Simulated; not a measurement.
A set of 12 reactions (redistribution), with CCSD(T)/CBS values in kJ/mol:

```
                                                                                     reaction      ΔE
            `[CH3][Al]([NH2])[SiH2]F` + `BC(F)Cl` → `[BH2][Al]([CH3])[NH2]` + `F[SiH2]C(F)Cl`    58.4
          `O[SiH2][SiH]1CO1` + `CC1[SiH2][SiH2]1` → `[SiH3][SiH]1CO1` + `CC1(O)[SiH2][SiH2]1`   186.2
`O[Si]([SiH3])([SiH3])Cl` + `C=C[Si](N)(O)Cl` → `C=C[Si](O)([SiH3])[SiH3]` + `N[Si](O)(Cl)Cl`     8.1
                                          `BOBF` + `CB([SiH3])CCl` → `BB(C)CCl` + `FBO[SiH3]`    24.8
                                    `C[SiH2][NH][SnH3]` + `CBN` → `C[SiH2]BN` + `C[NH][SnH3]`   173.7
                                `[F][InH][Cl]` + `N[SiH2]CF` → `[NH2][InH][Cl]` + `FC[SiH2]F`   -39.8
            `[CH3][Al]([Cl])[Br]` + `CC[O][Zn][Cl]` → `C[CH2][Al]([Cl])[Br]` + `C[O][Zn][Cl]`    30.4
                                    `CN[SiH](C)F` + `CCOB(C)Cl` → `CCO[SiH](C)F` + `CNB(C)Cl`   -35.7
                                                        `COBF` + `C[Si]N` → `CBOC` + `N[Si]F`   -39.5
        `O[Si]([SiH3])(S)Cl` + `CO[SiH](F)[SiH3]` → `F[SiH]([SiH3])O[SiH3]` + `C[Si](O)(S)Cl`  -216.9
                   `OB1N[SiH2]1` + `[OH][In]([F])[SH]` → `FB1N[SiH2]1` + `[OH][In]([OH])[SH]`    13.5
               `O/C=C/[SiH3]` + `C=[CH][Ga]([Cl])[Cl]` → `O/C=C/[SiH2]Cl` + `C=[CH][GaH][Cl]`    25.7
```

Program: an electronic-structure code. Geometries: PBE0-D4/def2-TZVP. ΔE: electronic, gas phase. CBS: MP2 limit from def2 TZ/QZ plus the TZ coupled-cluster correction, frozen cores. This one scheme is used for every species. Double bonds are as drawn, so ΔE can hold a change between cis and trans. Functionals use def2-TZVPP. B3LYP here is the variant with VWN-RPA as its local correlation; programs differ in this. def2 core potentials past Kr. For Br, Ga, In, Sn outer-core shells are correlated without core-valence functions, which leaves a few kJ/mol of doubt a bond. Scalar relativity is left out up to krypton. One conformer a species, not always the lowest. Close contacts that the SMILES don't draw, and that count in the energies: Cl···B 2.15 Å in `BC(F)Cl`; Cl···B 2.32 Å in `CB([SiH3])CCl`.

Problem. Give the mean, mean absolute and largest difference (level minus CCSD(T)/CBS, kJ/mol) for: r2SCAN-D4, PBE0-D4, B3LYP-D4, ωB97X-V, PBE, B3LYP, HF/def2-TZVPP, MP2/def2-TZVPP, SCS-MP2/def2-TZVPP, CCSD/def2-TZVPP, CCSD(T)/def2-TZVPP, HF/def2-QZVPP, HF/CBS(def2), CCSD/CBS(def2). (An estimate is asked.)

Solution. The program gave:
```tsv
level	mean	mean absolute	largest
r2SCAN-D4	2.4	4.3	16.1
PBE0-D4	3.0	7.0	18.9
B3LYP-D4	1.1	3.8	9.7
ωB97X-V	0.4	3.6	9.5
PBE	3.3	10.7	32.0
B3LYP	0.3	4.8	11.4
HF/def2-TZVPP	-1.9	7.9	-22.5
MP2/def2-TZVPP	0.6	4.0	-10.8
SCS-MP2/def2-TZVPP	-0.6	2.7	-7.1
CCSD/def2-TZVPP	-0.5	1.7	4.4
CCSD(T)/def2-TZVPP	0.5	2.2	4.8
HF/def2-QZVPP	-2.3	8.3	-23.9
HF/CBS(def2)	-2.4	8.3	-24.1
CCSD/CBS(def2)	-1.0	1.9	-6.0
```

The largest T1 diagnostic in the set is 0.016, for `[OH][In]([OH])[SH]` (customary mark 0.02).

CCSD(T)/CBS is a level of theory with its own doubt, and the functionals carry their triple-zeta basis error, so these figures describe this set and don't rank the functionals.

Wall-clock times of runs on species here (4 to 16 atoms): PBE0-D4/def2-TZVPP single point (48 runs), 0.9 to 20 s each on 2 to 4 threads, plus one NVIDIA H100 GPU for 4 of the runs; B3LYP-D4/def2-TZVPP single point (48 runs), 1.2 to 20 s each on 2 to 4 threads, plus one NVIDIA H100 GPU for 4 of the runs; wB97X-V/def2-TZVPP single point (48 runs), 2.3 to 30 s each on 2 to 4 threads, plus one NVIDIA H100 GPU for 4 of the runs; CCSD(T)/def2-QZVPP single point (4 runs), 9.5 s to 3.8 min each on 2 threads, plus one NVIDIA H100 GPU for 3 of the runs; PBE0-D4/def2-TZVP relaxation (48 runs), 4.7 to 98 s each on 2 to 4 threads, plus one NVIDIA H100 GPU for 6 of the runs; PBE0-D4/def2-TZVP vibrational analysis (36 runs), 14 s to 5.9 min each on 2 to 4 threads, plus one NVIDIA H100 GPU for 2 of the runs. They ran on various AMD EPYC, Arm Neoverse and Intel Xeon processors (where recorded). Some hosts and some GPUs were shared with other jobs. The program was a development build.
